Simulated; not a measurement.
Problem. Name a neutral molecule of B, C, O and H with HOMO energy (PBE/def2-TZVPP) between -5.95 and -5.65 eV and HOMO energy (B3LYP/def2-TZVPP) between -7.35 and -7.05 eV (PBE0-D4/def2-TZVP geometry).

Solution. `CB(O)CO` (-5.75 eV, -7.15 eV); `BBCOC` (-5.93 eV, -7.26 eV); `CBCOC` (-5.86 eV, -7.21 eV); `CB(C)CO` (-5.91 eV, -7.30 eV); `CB(O)C=O` (-5.80 eV, -7.16 eV); `O=CB(O)O` (-5.84 eV, -7.24 eV). Other molecules can fit too; these were computed, each in one conformer that needn't be the lowest.

B3LYP here is the variant with VWN-RPA as its local correlation; programs differ in this.

Wall times of runs on species here: PBE0-D4/def2-TZVP vibrational analysis (2 runs), 63 s to 2.6 min each. They ran on 2 threads of Arm Neoverse V2 or Intel Xeon 6975P-C. Shared hosts; development build.
